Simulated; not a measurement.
Species: nickel atom, Ni, net charge 0, triplet state.

Wanted: ionisation energy (to the doublet state of charge +1; each state is the SCF solution reached for its spin; for the doublet the Hartree-Fock reference is unstable and T1 is 0.013), in eV. Valence correlation only, unless marked. Open shells are spin-unrestricted. No spin-orbit coupling. Frozen are the shells of the preceding noble gas and the d and f shells that filled before the atom's block. No relativistic terms. 

```tsv
level	program	ionisation energy (eV)
RI-HF/def2-QZVPPD	unnamed code	7.39
PBE/def2-TZVPD	unnamed code	8.04
B3LYP/def2-TZVPD	unnamed code	7.89
wB97M-V/def2-TZVPD	unnamed code	7.36
wB97X-V/def2-TZVPD	unnamed code	7.34
RI-MP2/def2-TZVPPD	unnamed code	8.52
CCSD/def2-TZVPPD	unnamed code	7.23
CCSD/def2-QZVPPD	unnamed code	7.19
CCSD(T)/def2-QZVPPD	unnamed code	7.34
```

The program is a code for electronic structure.
